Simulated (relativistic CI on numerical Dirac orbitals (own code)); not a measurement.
**The 6d ions of charge 3+**

Calculated at this level of theory: Dirac-Coulomb-Breit CI, orbitals from a KLI potential per configuration, QED by a radiative potential, valence Slater integrals scaled by 0.75 (own radial code, finite nucleus).

Each species is treated in one configuration, given outside its closed core, with all valence electrons in the open shell. Radial values are for the open shell of highest l, unscaled and averaged over j; ζ includes the Breit term. Labels give the leading LS character, summed over repeated terms.

```csv
Ion,Configuration,Its lowest level,LS weight (%),F² (cm⁻¹),F⁴ (cm⁻¹),g_J,g√(J(J+1)),ζ (cm⁻¹)
Rf3+,6d,?,?,?,?,?,?,?
Db3+,6d2,3F_2,86,51330,34280,0.717,1.76,3685
Sg3+,6d3,4F_3/2,73,53530,35820,0.540,1.05,4446
Bh3+,6d4,J = 0 (mixed),47,55730,37350,,0.00,5253
Hs3+,6d5,6S_5/2,52,57890,38850,1.719,5.09,6109
Mt3+,6d6,5D_4,55,60000,40320,1.351,6.04,7013
Ds3+,6d7,4F_9/2,70,62080,41760,1.260,6.27,7967
Rg3+,6d8,3F_4,91,64110,43170,1.228,5.49,8973
Cn3+,6d9,2D_5/2,100,,,1.200,3.55,10030
```

**Question.** Fill in the row of Rf3+.

**Answer.** Its lowest level 2D_3/2; LS weight (%) 100; g_J 0.799; g√(J(J+1)) 1.55; ζ (cm⁻¹) 2972.

NIST ASD lists another ground level for Hs3+ (1/2).

At low charge ζ of a weakly bound d or f electron comes out too small.

Run times: 9 timed runs behind this needed 0.25 to 0.31 s of wall time each (median 0.3 s), on one thread (processor not recorded).
